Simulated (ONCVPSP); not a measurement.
# Pseudopotential generation for N (Z = 7): ONCV, PBEsol, scalar-relativistic.

ONCVPSP 4.0.1 was run on this input:

```
# ATOM AND REFERENCE CONFIGURATION
# atsym  z   nc   nv     iexc    psfile
  N 7.00    1    2  -116133      upf
#
#   n    l    f
    1    0    2.00
    2    0    2.00
    2    1    3.00
#
# PSEUDOPOTENTIAL AND OPTIMIZATION
# lmax
    2
#
#   l,   rc,      ep,       ncon, nbas, qcut
    0    1.05    0.00    4    8    4.90
    1    2.05    0.00    4    7    8.00
    2    1.90    0.03    4    7    4.30
#
# LOCAL POTENTIAL
# lloc, lpopt,  rc(5),   dvloc0
    4    2    0.95    0.00
#
# VANDERBILT-KLEINMAN-BYLANDER PROJECTORs
# l, nproj, debl
    0    2    3.70
    1    2    1.60
    2    1    0.40
#
# MODEL CORE CHARGE
# icmod, fcfact, rcfact
    3    4.50    1.05
#
# LOG DERIVATIVE ANALYSIS
# epsh1, epsh2, depsh
   -2.00    5.00    0.02
#
# OUTPUT GRID
# rlmax, drl
    6.00    0.01
#
# TEST CONFIGURATIONS
# ncnf
    4
# nvcnf
#   n    l    f
    2
    2    0    2.00
    2    1    2.00
#
    2
    2    0    2.00
    2    1    1.00
#
    2
    2    0    2.00
    2    1    0.00
#
    2
    2    0    1.00
    2    1    0.00
#
```

Command:

```bash
oncvpsp.x < N.dat > N.out
```

The program printed (shortened: citation, most of the input echo, consistency checks and plot data are left out):

```
ONCVPSP  (Optimized Norm-Conservinng Vanderbilt PSeudopotential)
scalar-relativistic version 4.0.1

#   n    l    f        energy (Ha)
    1    0    2.00    -1.4078261E+01
    2    0    2.00    -6.7823740E-01
    2    1    3.00    -2.5857614E-01

Reference configufation results
  iterations    23
  all-electron total energy (Ha)   -5.42417131D+01

Begin loop to  construct optimized pseudo wave functions
and semi-local pseudopoentials for all angular momenta

   Wellstate for l =  0  n =  4
     eigenvalue =   3.0218
     asymptotic potential =   3.5218
     half-point radius =  2.7417

Calculating optimized projector #   1

 for l=   0

    Fraction of norm inside rc  0.369348
    Optimizing pswf for qcut=   4.90 a_B^-1,  ecut=  11.99 Ha
    Residual kinetic energy error=  1.40D-02 Ha

    Energy error per electron        Cutoff
         Ha          eV             Ha
         0.01000     0.27211       13.82
         0.00100     0.02721      122.83
         0.00010     0.00272      157.68
         0.00001     0.00027      209.27

Calculating optimized projector #   2

 for l=   0

    Fraction of norm inside rc  0.074121
    Optimizing pswf for qcut=   4.90 a_B^-1,  ecut=  11.99 Ha
    Residual kinetic energy error=  1.80D-02 Ha

    Energy error per electron        Cutoff
         Ha          eV             Ha
         0.01000     0.27211       14.19
         0.00100     0.02721       40.26
         0.00010     0.00272      107.06
         0.00001     0.00027      205.03

   Wellstate for l =  1  n =  4
     eigenvalue =   1.3414
     asymptotic potential =   1.8414
     half-point radius =  4.4197

Calculating optimized projector #   1

 for l=   1

    Fraction of norm inside rc  0.796930
    Optimizing pswf for qcut=   8.01 a_B^-1,  ecut=  32.06 Ha
    Residual kinetic energy error=  7.82D-09 Ha

    Energy error per electron        Cutoff
         Ha          eV             Ha
         0.01000     0.27211       13.83
         0.00100     0.02721       18.43
         0.00010     0.00272       22.16
         0.00001     0.00027       25.18

Calculating optimized projector #   2

 for l=   1

    Fraction of norm inside rc  0.174176
    Optimizing pswf for qcut=   8.01 a_B^-1,  ecut=  32.06 Ha
    Residual kinetic energy error=  1.67D-07 Ha

    Energy error per electron        Cutoff
         Ha          eV             Ha
         0.01000     0.27211       14.95
         0.00100     0.02721       20.11
         0.00010     0.00272       24.31
         0.00001     0.00027       27.52

   Wellstate for l =  2  n =  3
     eigenvalue =   0.0300
     asymptotic potential =   0.5300
     half-point radius = 60.1197

Calculating optimized projector #   1

 for l=   2

    Fraction of norm inside rc  0.000016
    Optimizing pswf for qcut=   4.29 a_B^-1,  ecut=   9.22 Ha
    Residual kinetic energy error=  2.49D-07 Ha

    Energy error per electron        Cutoff
         Ha          eV             Ha
         0.01000     0.27211        0.00
         0.00100     0.02721        0.05
         0.00010     0.00272        0.19
         0.00001     0.00027        0.78

Construct Vanderbilt / Kleinmman-Bylander projectors

B matrix Hermiticity error, ll=   0
   1   2   -1.9593E-04

  Orthonormal projector coefficients  1.0547E+01  4.0417E+00

B matrix Hermiticity error, ll=   1
   1   2   -4.4195E-05

  Orthonormal projector coefficients -2.2312E+00 -5.6754E-01

Model core correction analysis
  based on d2Exc/dn_idn_j

d2excae - all-electron derivatives

   -5.137054D-02   -4.431675D-02
   -4.431933D-02   -4.249238D-02

d2excps - pseudofunction derivatives with no core correction

   -5.132406D-02   -4.617211D-02
   -4.617307D-02   -4.372006D-02

rms 2nd derivative error    1.448109E-03

rmatch, rhocmatch    0.4691    4.9394

Teter function model core charge with specified parameters

d2excps - pseudofunction derivatives with core correction

   -5.025390D-02   -4.617055D-02
   -4.617153D-02   -4.382721D-02

rms 2nd derivative error    1.572885E-03

Pseudoatom total energy   -9.536465

Diagnostic tests using Vanderbilt-Kleinman-Bylander pseudopotentials
  1 or more projectors used as specified by nproj input data

   l    rcore       rmatch      e in        delta e   norm test  slope test

   0   1.0519859   1.0839265  -0.6782374  -0.0000099   1.0000388   1.0001015
   0   1.0519859   1.0839265   3.0217626   0.0000035   1.0002408   1.0002408

   1   2.0558137   2.1182327  -0.2585761  -0.0000007   1.0000216   1.0000266
   1   2.0558137   2.1182327   1.3414239   0.0000113   1.0000455   1.0000455

   2   1.9019978   1.9597466   0.0300000   0.0000028   1.0000005   1.0000005

 Testing for bound ghosts
   n   l    E NL Schr. Eq   E Basis Diag.   E Cutoff

   1   0       -0.678247       -0.649735    235.60

   2   1       -0.258577       -0.257873     52.60

 Testing for highly-localized positive-energy ghosts
       l    <radius>/rc     E Basis Diag.   E Cutoff

Test configuration 0

   n   l     f        eae           eps        diff
   1   0  2.0000  -14.07826094
   2   0  2.0000   -0.67823740   -0.67824728   -9.88D-06
   2   1  3.0000   -0.25857614   -0.25857688   -7.39D-07

    Total energies and differences
      AE_ref= -5.42417131D+01  AE_tst= -5.42417131D+01  dif=  0.00D+00
      PS_ref= -9.53646531D+00  PS_tst= -9.53646531D+00  dif=  8.88D-15
      PSP excitation error= -8.88D-15

Test configuration 1

   n   l     f        eae           eps        diff
   1   0  2.0000  -14.70031204
   2   0  2.0000   -1.18720198   -1.18604497    1.16D-03
   2   1  2.0000   -0.75697434   -0.75204303    4.93D-03

    Total energies and differences
      AE_ref= -5.42417131D+01  AE_tst= -5.37448299D+01  dif=  4.97D-01
      PS_ref= -9.53646531D+00  PS_tst= -9.04132301D+00  dif=  4.95D-01
      PSP excitation error=  1.74D-03

Test configuration 2

   n   l     f        eae           eps        diff
   1   0  2.0000  -15.51414266
   2   0  2.0000   -1.79931263   -1.79056726    8.75D-03
   2   1  1.0000   -1.37310305   -1.35062779    2.25D-02

    Total energies and differences
      AE_ref= -5.42417131D+01  AE_tst= -5.26887532D+01  dif=  1.55D+00
      PS_ref= -9.53646531D+00  PS_tst= -7.99750770D+00  dif=  1.54D+00
      PSP excitation error=  1.40D-02

Test configuration 3

   n   l     f        eae           eps        diff
   1   0  2.0000  -16.50284249
   2   0  2.0000   -2.49361961   -2.46447076    2.91D-02

    Total energies and differences
      AE_ref= -5.42417131D+01  AE_tst= -5.09657752D+01  dif=  3.28D+00
      PS_ref= -9.53646531D+00  PS_tst= -6.31457860D+00  dif=  3.22D+00
      PSP excitation error=  5.41D-02

Test configuration 4

psatom: WARNING lschvkbb convergence error n,l,iter=   2   1   4
ea(ii),et,emin,emax -2.822870E-01 -3.105158E-01 -3.105158E-01 -3.105158E-01
run_config: WARNING for fully non-local PS atom, stg. 1
 WARNING no output for configuration 5
```

The run took about 2.8 s on one core of a shared server CPU.
